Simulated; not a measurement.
`NB1CC1Br` + H₂ → `BrC1BC1` + NH₃ at 700 K and 1 bar (hydrogenolysis of a B–N bond).

Computed with an electronic-structure code on PBE0-D4/def2-TZVP structures; ΔE is electronic, products minus reactants. CCSD(T)/CBS adds triple-zeta CCSD(T) − MP2 to the extrapolated MP2 energy (def2 sets, frozen cores). This one scheme is used for every species. For Br outer-core shells are correlated without core-valence functions, which leaves a few kJ/mol of doubt a bond. Scalar relativity is left out up to krypton. One conformer a species, not always the lowest.

```csv
species,CCSD(T)/CBS energy (Eh),H − E (kJ/mol),S (J/(mol·K))
`NB1CC1Br`,-2731.93364,266.3,435.8
H₂,-1.17544,46.8,155.3
`BrC1BC1`,-2676.55786,199.9,392.7
NH₃,-56.50880,116.9,226.5
```

H − E and S are ideal-gas, rigid-rotor, harmonic terms from PBE0-D4/def2-TZVP, for one conformer and one mirror image of each species. For small species the MP2-based limit differs from directly extrapolated CCSD(T) by up to some mEh (0.8 for H₂); such offsets cancel only in part. 1 Eh = 2625.50 kJ/mol, R = 8.31446 J/(mol·K).

Q: By hand: ΔE, ΔH, ΔS and ΔG.

A: ΔE = (-2676.55786) + (-56.50880) − (-2731.93364) − (-1.17544) = 0.04242 Eh = 111.4 kJ/mol. Δ(H − E) = 199.9 + 116.9 − 266.3 − 46.8 = 3.7, so ΔH = 115.1 kJ/mol. ΔS = 392.7 + 226.5 − 435.8 − 155.3 = 28.1 J/(mol·K). ΔG = 115.1 − 700 × (28.1)/1000 = 95.4 kJ/mol.

Q: By hand: the equilibrium constant, and the temperature at which ΔG would vanish if ΔH and ΔS stayed fixed.

A: log₁₀ K = −ΔG/(RT ln 10) = -7.1. ΔG = 0 at ΔH/ΔS = 4096 K, far beyond where these terms or the molecules hold.

ΔH outweighs TΔS. A doubt of 5 kJ/mol in ΔE shifts log₁₀ K by 0.4 here. Other conformers and mirror images would add mixing entropy, several J/(mol·K) or more a flexible species. These are equilibria of isolated gas molecules and say nothing of rates. Largest T1 diagnostic: 0.010 (customary marks: 0.02 for closed shells, 0.045 for open ones).

Wall-clock times of runs on species here (2 to 10 atoms): PBE0-D4/def2-TZVP relaxation (4 runs), 0.15 to 47 s each; PBE0-D4/def2-TZVP vibrational analysis (4 runs), 0.15 s to 2.2 min each. They ran on 2 to 4 threads of various AMD EPYC, Arm Neoverse and Intel Xeon processors (where recorded). Some hosts were shared, so the times are rough. The program was a development build.
